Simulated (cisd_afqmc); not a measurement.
Input (AFQMC/CISD/cc-pV(T+d)Z; cisd_afqmc is a phaseless AFQMC code with CISD trial states that reads the integrals written by the unnamed code): A basis named .json is the Basis Set Exchange file of that set.

Unnamed-code input:
```python
import cisd_afqmc

open("ham.yaml", "w").write("""\
crystal:
  periodic: [false, false, false]
  atoms:
    - {symbol: O, position_ang: [-0.00000000, -0.00000000, -0.95166456]}
    - {symbol: Al, position_ang: [0.00000000, 0.00000000, 0.73214953]}
    - {symbol: H, position_ang: [-0.00000000, -0.00000000, -1.90462742]}
basis:
  gaussian:
    orbitals: cc-pV_T+d_Z.json
magnetization: {spin_polarized: false}
correlation: {method: ccsd, electrons: outside_noble_gas, hamiltonian_folder: ham}
""")
rep = cisd_afqmc.dft("ham.yaml")
e_ccsd = rep["correlation"]["coupled_cluster"]["energy"]["hartree"]
out = cisd_afqmc.run("ham", e_ccsd, trial="CISD", walkers=2000, populations=1, threads=12, dt=0.005, steps=40, early=24, settle=10, least=100,
    cut=5e-5, rank_cut=2e-4, target=0.0004, seconds=1000, seed=4, memory=62639, gpu=True)
```

Output:

```
orbitals 77, occupied [5], factors 404 of 503, rank of the doubles 158 of 360
E(HF) = -317.447850
E(CCSD) on the cut factors = -317.762165, shift to the whole factors -0.000006
Energy of the trial state on the determinant = -317.762162
  tau behind 7.2 of longer steps, mean of the populations' last blocks
   2.0  -317.77352
   4.0  -317.77336
   6.0  -317.77415
   8.0  -317.77404
  10.0  -317.77304
  12.0  -317.77397
  14.0  -317.77420
  16.0  -317.77443
  18.0  -317.77422
  20.0  -317.77381
  22.0  -317.77479
blocks 100 (0 outliers left out), error by blocks joined: 1: 0.00012, 2: 0.00015, 4: 0.00016, 8: 0.00018
E(AFQMC/CISD) = -317.77400 +/- 0.00018
```
